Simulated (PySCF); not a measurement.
**`FC(F)O[C@@H]1CCOBO1`: 4 charge schemes on one density**

C₄H₇BF₂O₃.
Z-matrix (Å and degrees, PBE0-D3(BJ)/def2-SVP geometry), rows numbered from 1:
```
F 
C   1  1.3516
F   2  1.3289  1  108.17
O   2  1.3628  1  110.08  3   116.55
C   4  1.3950  2  115.41  1    69.87
C   5  1.5100  4  108.23  2  -172.83
C   6  1.5152  5  109.70  4  -170.79
O   7  1.4131  6  111.53  5    52.73
B   8  1.3537  7  120.12  6   -27.49
O   9  1.3677  8  122.34  7    -0.85
H   2  1.1031  1  108.26  3  -119.59
H   5  1.1061  4  109.35  2   -51.51
H   6  1.1022  5  107.68  4   -50.39
H   6  1.0995  5  109.91  4    66.65
H   7  1.1047  6  110.71  5   -68.51
H   7  1.0999  6  110.65  5   172.86
H   9  1.2032  8  119.25  7   179.57
```

Density: PBE0/pcSseg-1 (PySCF); schemes: Mulliken, IAO, Hirshfeld and ESP-fitted. The structure is a single PBE0-D3(BJ)/def2-SVP conformer in the gas phase; no vibrational or solvent corrections.

Question: What partial charge does each atom carry?

Answer: In e:

| atom | environment | Mulliken | IAO | Hirshfeld | ESP-fitted |
| --- | --- | --- | --- | --- | --- |
| F1 | fluorine of a CF2 group | -0.302 | -0.312 | -0.112 | -0.252 |
| C2 | CHF2 carbon | +0.680 | +0.610 | +0.201 | +0.568 |
| F3 | fluorine of a CF2 group | -0.263 | -0.279 | -0.095 | -0.200 |
| O4 | ether oxygen | -0.479 | -0.372 | -0.140 | -0.475 |
| C5 | sp3 carbon bearing two oxygens | +0.351 | +0.270 | +0.115 | +0.762 |
| C6 | ring CH2 carbon | -0.294 | -0.295 | -0.082 | -0.472 |
| C7 | sp3 carbon bound to oxygen | +0.068 | -0.055 | +0.017 | +0.359 |
| O8 | boron-bound oxygen | -0.494 | -0.395 | -0.177 | -0.569 |
| B9 | three-coordinate boron | +0.504 | +0.357 | +0.214 | +0.690 |
| O10 | boron-bound oxygen | -0.522 | -0.418 | -0.179 | -0.615 |
| H11 | methine hydrogen | +0.097 | +0.141 | +0.047 | +0.049 |
| H12 | methine hydrogen | +0.118 | +0.132 | +0.035 | -0.019 |
| H13 | methylene hydrogen | +0.147 | +0.156 | +0.049 | +0.165 |
| H14 | methylene hydrogen | +0.151 | +0.162 | +0.060 | +0.109 |
| H15 | methylene hydrogen | +0.119 | +0.137 | +0.046 | +0.004 |
| H16 | methylene hydrogen | +0.138 | +0.159 | +0.056 | +0.040 |
| H17 | B–H hydrogen | -0.021 | +0.004 | -0.056 | -0.144 |

Mean size of the charges over all atoms: ESP-fitted 0.323 e, Mulliken 0.279 e, IAO 0.250 e, Hirshfeld 0.099 e. Each set sums to the total charge, 0, to within 0.001 e. The Mulliken scheme counts on each atom the diagonal of the density matrix times the overlap matrix over that atom's basis functions.

Lowest charge. All schemes agree: Mulliken O10 (-0.522); IAO O10 (-0.418); Hirshfeld O10 (-0.179); ESP-fitted O10 (-0.615).

Highest charge. The schemes don't all agree: Mulliken C2 (+0.680); IAO C2 (+0.610); Hirshfeld B9 (+0.214); ESP-fitted C5 (+0.762).

Question: How many electrons does the ESP-fitted scheme count on F3?

Answer: Z − q = 9 − (-0.200) = 9.200.

Question: Sum the charges by element, for elements with more than one atom.

Answer: 
| element | atoms | Mulliken | IAO | Hirshfeld | ESP-fitted |
| --- | --- | --- | --- | --- | --- |
| F | 2 | -0.564 | -0.591 | -0.207 | -0.452 |
| C | 4 | +0.806 | +0.530 | +0.252 | +1.217 |
| O | 3 | -1.495 | -1.185 | -0.496 | -1.659 |
| H | 7 | +0.750 | +0.890 | +0.237 | +0.204 |

Question: How closely do the schemes follow one another over all atoms?

Answer: Correlation coefficient and root-mean-square difference: Mulliken with IAO 0.99, 0.070 e; Mulliken with Hirshfeld 0.99, 0.224 e; IAO with Hirshfeld 0.97, 0.181 e; Mulliken with ESP-fitted 0.93, 0.156 e; Hirshfeld with ESP-fitted 0.93, 0.303 e; IAO with ESP-fitted 0.88, 0.208 e.

These values come from a run that also computed NMR shieldings. The run took 67 s of wall time on Arm Neoverse N1, one thread, no GPU (shared host), and the process peaked at 0.96 GiB of memory.
